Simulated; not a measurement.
The actinium ion Ac5+, 84 electrons, occupied as [Hg] 6p4. Calculated with a radial shooting solver on a logarithmic mesh with Libxc functionals: scalar-relativistic Kohn-Sham, LDA (Slater exchange, Perdew-Wang correlation), spin-unpolarised, spherical densities, finite nucleus; Fermi nuclear charge, rms radius 5.6697 fm.

X-ray form factor f0, the Fourier transform of the density (f0(0) = 84):

| sin(theta)/lambda (1/angstrom) | f0 (electrons) |
|---|---|
| 0.05 | 83.246 |
| 0.1 | 81.120 |
| 0.15 | 77.973 |
| 0.2 | 74.248 |
| 0.25 | 70.337 |
| 0.3 | 66.513 |
| 0.4 | 59.579 |
| 0.5 | 53.640 |
| 0.6 | 48.499 |
| 0.8 | 40.160 |
| 1 | 33.853 |
| 1.25 | 27.736 |
| 1.5 | 22.935 |
| 2 | 16.785 |

Time and hardware: the run behind this needed 0.12 s (wall time) on one thread (processor not recorded).
